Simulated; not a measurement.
Isoelectronic series with 71 electrons, all held in the configuration [Xe] 4f14 5d1 6s2, which need not be the ground one along the series. Method: scalar-relativistic Kohn-Sham, r2SCAN, spin-unpolarised, spherical densities, finite nucleus; meta-GGA in the generalised Kohn-Sham scheme; Fermi nuclear charge, rms radius of each element as measured or else 0.836 A^(1/3) + 0.57 fm; computed with a radial shooting solver on a logarithmic mesh with Libxc functionals. Total energies (hartree) and orbital eigenvalues (eV):

| ion | E (hartree) | 5d | 6s | 4f | 5p |
|---|---|---|---|---|---|
| Lu | -14562.9904 | -1.5885 | -4.7815 | -9.7678 | -32.7682 |
| Hf+ | -15077.5118 | -10.5664 | -11.9766 | -26.5005 | -45.9326 |
| Ta2+ | -15603.0323 | -22.2492 | -20.9286 | -46.9516 | -61.7813 |
| W3+ | -16139.6018 | -35.9386 | -31.2843 | -70.3179 | -79.6144 |
| Re4+ | -16687.3015 | -51.3547 | -42.8946 | -96.2592 | -99.1685 |
| Os5+ | -17246.1633 | -68.3458 | -55.6747 | -124.5793 | -120.3054 |
| Ir6+ | -17816.3573 | -86.8168 | -69.5704 | -155.1472 | -142.9400 |
| Pt7+ | -18397.8934 | -106.7024 | -84.5439 | -187.8689 | -167.0153 |
| Au8+ | -18990.9198 | -127.9549 | -100.5687 | -222.6732 | -192.4903 |
| Hg9+ | -19595.5036 | -150.5380 | -117.6246 | -259.5043 | -219.3348 |
| Tl10+ | -20211.8015 | -174.4231 | -135.6974 | -298.3169 | -247.5255 |
| Pb11+ | -20839.8859 | -199.5876 | -154.7760 | -339.0747 | -277.0447 |
| Bi12+ | -21479.9092 | -226.0125 | -174.8529 | -381.7466 | -307.8783 |
| Po13+ | -22131.9474 | -253.6827 | -195.9222 | -426.3071 | -340.0155 |
| At14+ | -22796.3173 | -282.5847 | -217.9821 | -472.7334 | -373.4470 |
| Rn15+ | -23472.6048 | -312.7087 | -241.0263 | -521.0090 | -408.1676 |
| Fr16+ | -24161.7142 | -344.0440 | -265.0606 | -571.1140 | -444.1701 |
| Ra17+ | -24863.3967 | -376.5834 | -290.0828 | -623.0359 | -481.4516 |

5d drops below 6s between Hf+ and Ta2+. 4f drops below 5p between Re4+ and Os5+.

Timing: 18 timed runs behind this took 0.11 to 0.16 s of wall time each (median 0.11 s), on one thread (processor not recorded).
